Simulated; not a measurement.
Cost and result up the ladder for the cluster BC5 (the lowest doublet isomer of a short search) (6 atoms). The state is a doublet with charge 0. Geometry: PBE-D4/def2-SVP.

```tsv
atom	x (Å)	y (Å)	z (Å)
B1	-0.941	-0.225	-0.402
C2	0.455	-0.756	0.661
C3	-0.650	1.122	-0.970
C4	0.445	0.969	-0.280
C5	-0.635	-1.428	0.422
C6	1.326	0.318	0.569
```

The program on 4 threads of Intel Xeon Platinum 8488C on a shared host. Times are rough, and most runs start from the orbitals of an earlier one. PBE0-D4/def2-TZVPD serves as the yardstick here, not as an exact answer. Differences are given only for rows in sets of like size (and for xTB, whose basis is part of the method), since another set adds its own error. Binding counts from free atoms at the same level (B doublet, C triplet; other spins of the atoms weren't run), without zero-point energy or a counterpoise term.

LC-ωPBE has ω = 0.4 bohr⁻¹. B3LYP takes the VWN-RPA correlation. Correlated methods freeze 6 core orbitals. The structure comes from a short search, and lower isomers may exist.

Run but left out: HF/STO-3G, MP2/def2-TZVP (⟨S²⟩ 0.94 to 1.39, where a pure state has 0.75).

Correlated methods converge slowly with the basis.

| level | functions | wall time | binding energy per atom (eV) | difference from PBE0-D4/def2-TZVPD (eV) | remarks |
| --- | --- | --- | --- | --- | --- |
| HF/6-31G | 54 | 0.3 s | 2.81 | – | spin-contaminated (⟨S²⟩ 0.95) |
| PBE-D4/def2-SVP | 84 | 0.65 s | 5.78 | – | – |
| B3LYP-D4/6-31G | 54 | 0.65 s | 4.84 | – | – |
| PBE0-D4/def2-SVP | 84 | 0.85 s | 5.50 | – | – |
| LDA (SPW92)/def2-TZVP | 186 | 0.9 s | 6.39 | 0.99 | – |
| LDA (SPW92)/def2-TZVPD | 222 | 1.3 s | 6.39 | 0.99 | – |
| PBE-D4/def2-TZVP (with forces) | 186 | 1.6 s | 5.67 | 0.27 | – |
| PBE-D4/def2-TZVPD | 222 | 2.1 s | 5.67 | 0.27 | – |
| PBE0-D4/def2-TZVP | 186 | 2.2 s | 5.40 | 0.00 | – |
| r2SCAN-D4/def2-TZVP | 186 | 2.9 s | 5.36 | -0.04 | – |
| PBE0-D4/def2-TZVPD | 222 | 3.2 s | 5.40 | 0.00 | – |
| r2SCANh-D4/def2-TZVP | 186 | 3.4 s | 5.27 | -0.13 | – |
| LC-ωPBE/def2-TZVP | 186 | 4 s | 5.24 | -0.16 | – |
| CCSD(T)/def2-TZVPP | 186 | 3.6 min | 4.98 | -0.42 | spin-contaminated (⟨S²⟩ 0.94) |
